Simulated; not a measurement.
`[NH2][Zn][O]CF` + `BCCCl` → `[BH2][Zn][NH2]` + `FCOCCCl`  (formal exchange of groups at a Zn–O bond)

Gas-phase electronic energies from the program, PBE0-D4/def2-TZVP geometries. CCSD(T)/CBS is the MP2 limit (def2-TZVPP, def2-QZVPP) plus CCSD(T) − MP2 in def2-TZVPP, frozen cores. DFT in def2-TZVPP. B3LYP here is the variant with VWN-RPA as its local correlation; programs differ in this. HSE06 is defined as in plane-wave codes. Scalar relativity is left out up to krypton. One conformer a species, not always the lowest.

`[NH2][Zn][O]CF`:

Cartesian coordinates in Å:
```
N 0.882 0.216 2.324
Zn 0.554 0.317 0.544
O 0.497 0.445 -1.258
C -0.521 -0.253 -1.787
F -1.213 -0.932 -0.737
H 1.130 1.085 2.776
H 0.142 -0.212 2.866
H -1.282 0.382 -2.260
H -0.188 -1.047 -2.468
```

`BCCCl`:

Cartesian coordinates in Å:
```
B 0.811 -0.806 0.905
C -0.487 -0.248 0.255
C -0.313 0.692 -0.915
Cl 0.476 2.209 -0.385
H 0.758 -1.360 1.964
H 1.858 -0.757 0.327
H -1.170 0.177 0.998
H -1.007 -1.159 -0.099
H 0.332 0.265 -1.681
H -1.259 0.987 -1.369
```

`[BH2][Zn][NH2]`:

Cartesian coordinates in Å:
```
B 1.559 0.626 0.931
Zn -0.092 -0.043 -0.054
N -1.560 -0.658 -0.923
H 2.654 0.600 0.444
H 1.506 1.078 2.040
H -1.567 -0.997 -1.871
H -2.500 -0.606 -0.568
```

`FCOCCCl`:

Z-matrix (Å, degrees):
```
C
O 1 1.363
F 1 1.383 2 111.2
H 1 1.098 2 112.0 3 118.8
H 1 1.091 2 107.5 3 -117.9
C 2 1.411 1 114.6 3 -69.8
C 6 1.502 2 109.1 1 -163.7
H 6 1.097 2 110.1 1 77.2
H 6 1.098 2 110.3 1 -42.2
Cl 7 1.780 6 112.1 2 68.8
H 7 1.089 6 110.6 2 -50.8
H 7 1.089 6 110.1 2 -171.9
```

| level | ΔE (kJ/mol) | difference from CCSD(T)/CBS |
| --- | --- | --- |
| LDA (SPW92) | 124.2 | -24.4 |
| PBE-D4 | 128.8 | -19.8 |
| revPBE-D4 | 129.8 | -18.8 |
| BLYP-D4 | 131.8 | -16.8 |
| r2SCAN-D4 | 141.0 | -7.6 |
| B97M-V | 142.8 | -5.8 |
| B3LYP-D4 | 137.4 | -11.2 |
| r2SCANh-D4 | 142.7 | -5.9 |
| r2SCAN0-D4 | 144.7 | -3.9 |
| HSE06-D4 | 136.5 | -12.1 |
| CAM-B3LYP-D4 | 139.0 | -9.6 |
| ωB97X-V | 139.9 | -8.7 |
| ωB97M-V | 140.4 | -8.2 |
| PBE-QIDH | 147.2 | -1.4 |
| PBE | 128.2 | -20.4 |
| revPBE | 128.3 | -20.3 |
| BLYP | 130.1 | -18.5 |
| r2SCAN | 141.1 | -7.5 |
| PBE0 | 135.8 | -12.8 |
| B3LYP | 136.2 | -12.4 |
| r2SCANh | 142.8 | -5.8 |
| r2SCAN0 | 144.8 | -3.8 |
| HSE06 | 136.1 | -12.5 |
| BHLYP | 143.7 | -4.9 |
| CAM-B3LYP | 138.5 | -10.1 |
| LC-ωPBE | 140.1 | -8.5 |
| RPA@PBE/def2-TZVPP | 141.5 | -7.1 |
| HF/def2-SVP | 153.4 | 4.8 |
| MP2/def2-SVP | 159.7 | 11.1 |
| CCSD/def2-SVP | 149.9 | 1.3 |
| CCSD(T)/def2-SVP | 148.2 | -0.4 |
| HF/def2-TZVPP | 151.3 | 2.7 |
| SCS-MP2/def2-TZVPP | 150.7 | 2.1 |
| CCSD/def2-TZVPP | 146.2 | -2.4 |
| CCSD(T)/def2-TZVPP | 145.6 | -3.0 |
| HF/def2-QZVPP | 154.2 | 5.6 |
| MP2/def2-QZVPP | 155.8 | 7.2 |
| HF/CBS(def2) | 154.6 | 6.0 |
| MP2/CBS(def2) | 156.1 | 7.5 |
| CCSD/CBS(def2) | 149.2 | 0.6 |
| CCSD(T)/CBS | 148.6 | 0 |

Largest T1 diagnostic among the species: 0.016.

From PBE to PBE0 (25 % exact exchange), in def2-TZVPP and without D4, ΔE moves by +7.6 kJ/mol. Leaving LDA and LC-ωPBE aside and taking each functional with its dispersion term where it has one, the values spread over 18.3 kJ/mol, from PBE-D4 to PBE-QIDH. LDA lies −4.1 kJ/mol from PBE without D4.

CCSD(T)/CBS has its own doubt, a few kJ/mol, so smaller differences from it don't rank the levels.

Wall times of runs on species here (7 to 12 atoms): revPBE-D4/def2-TZVPP single point (4 runs), 1.3 to 2.5 s each; LC-wPBE/def2-TZVPP single point (4 runs), 1.6 to 3.5 s each; B3LYP-D4/def2-TZVPP single point (4 runs), 3 to 7.5 s each; r2SCAN-D4/def2-TZVPP single point (4 runs), 2.8 to 6.5 s each; MP2/def2-QZVPP single point (2 runs), 14 to 19 s each; CCSD(T)/def2-TZVPP single point (2 runs), 71 s to 2.3 min each. They ran on 2 to 4 threads of various AMD EPYC and Arm Neoverse processors. The hosts were shared with other jobs. The program was a development build.
